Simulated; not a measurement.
Reactions of CH₅FGeSe (`[CH3][GeH]([F])[SeH]`).

Isolated molecules relaxed with PBE0-D4/def2-TZVP; ΔE leaves out vibrations. CCSD(T)/CBS is the MP2 limit (def2-TZVPP, def2-QZVPP) plus CCSD(T) − MP2 in def2-TZVPP, frozen cores. This one scheme is used for every species, atoms too. DFT in def2-TZVPP. Open shells (•) are unrestricted, without spin–orbit coupling. Spin–orbit coupling would lower the free atoms: a little for C, F; clearly for Ge, Se. def2 core potentials past Kr. Bonds to Br, Ge, Se, Sn are less sure, by a few kJ/mol each and by 10 to 20 or more in all where they break to atoms, as the def2 sets lack core-valence functions. Scalar relativity is left out up to krypton. One conformer a species, not always the lowest.

```json
{"reaction": "`[CH3][GeH]([F])[SeH]` + `[OH][SnH3]` → `[OH][SnH2][SeH]` + `[CH3][GeH2][F]`", "PBE-D4 (kJ/mol)": "-18", "HF/CBS(def2) (kJ/mol)": "-24", "B2PLYP (kJ/mol)": "-20"}
{"reaction": "`[CH3][GeH]([F])[SeH]` → `[F][GeH]` + `C[SeH]`", "PBE-D4 (kJ/mol)": "219", "HF/CBS(def2) (kJ/mol)": "209", "B2PLYP (kJ/mol)": "217"}
{"reaction": "`[CH3][GeH]([F])[SeH]` → C• + F• + Ge• + 5 H• + Se•", "PBE-D4 (kJ/mol)": "2985", "HF/CBS(def2) (kJ/mol)": "2150", "B2PLYP (kJ/mol)": "2917"}
{"reaction": "`[CH3][GeH]([F])[SeH]` + HBr → `[CH3][GeH]([F])[Br]` + H₂Se", "PBE-D4 (kJ/mol)": "-22", "HF/CBS(def2) (kJ/mol)": "-36", "B2PLYP (kJ/mol)": "-26"}
{"reaction": "`[CH3][GeH]([F])[SeH]` + NH₃ → `[CH3][GeH]([NH2])[F]` + H₂Se", "PBE-D4 (kJ/mol)": "49", "HF/CBS(def2) (kJ/mol)": "35", "B2PLYP (kJ/mol)": "41"}
{"reaction": "`[CH3][GeH]([F])[SeH]` + H₂O → `[CH3][GeH]([OH])[F]` + H₂Se", "PBE-D4 (kJ/mol)": "25", "HF/CBS(def2) (kJ/mol)": "5", "B2PLYP (kJ/mol)": "14"}
{"reaction": "`[CH3][GeH]([F])[SeH]` + `BN` → `NB[SeH]` + `[CH3][GeH2][F]`", "PBE-D4 (kJ/mol)": "8", "HF/CBS(def2) (kJ/mol)": "9", "B2PLYP (kJ/mol)": "9"}
{"reaction": "`[CH3][GeH]([F])[SeH]` + H₂O → `[CH3][GeH]([OH])[SeH]` + H–F", "PBE-D4 (kJ/mol)": "31", "HF/CBS(def2) (kJ/mol)": "41", "B2PLYP (kJ/mol)": "33"}
{"reaction": "`[CH3][GeH]([F])[SeH]` + BH₃ → `[BH2][GeH]([CH3])[F]` + H₂Se", "PBE-D4 (kJ/mol)": "70", "HF/CBS(def2) (kJ/mol)": "83", "B2PLYP (kJ/mol)": "77"}
{"reaction": "`[CH3][GeH]([F])[SeH]` + CH₃OH → `C[O][GeH]([F])[SeH]` + CH₄", "PBE-D4 (kJ/mol)": "-47", "HF/CBS(def2) (kJ/mol)": "-54", "B2PLYP (kJ/mol)": "-53"}
```

(1) Give the CCSD(T)/CBS values in the same order. (An estimate is asked.)

Largest T1 diagnostic: 0.014, for `[F][GeH]`.

Answers

(1) Computed: -24, 231, 2974, -24, 42, 21, 7, 29, 75, -47 kJ/mol.

Wall times of runs on species here (2 to 10 atoms): PBE0-D4/def2-TZVPP single point (22 runs), 0.15 to 6.5 s each on 2 to 4 threads; PBE-D4/def2-TZVPP single point (22 runs), 0.2 to 4.6 s each on 2 to 4 threads; CCSD(T)/def2-QZVPP single point (11 runs), 0.75 s to 1.9 min each on 2 to 4 threads; CCSD(T)/def2-TZVPP single point (22 runs), 0.25 s to 4.4 min each on 2 to 4 threads, plus one NVIDIA H100 GPU for one of the runs; MP2/def2-QZVPP single point (11 runs), 9 to 30 s each on 2 to 4 threads, plus one NVIDIA H100 GPU for one of the runs; PBE0-D4/def2-TZVP vibrational analysis (19 runs), 0.8 s to 3 min each on 2 to 4 threads. They ran on various AMD EPYC and Arm Neoverse processors (where recorded). Some hosts and some GPUs were shared, and the program was a development build.
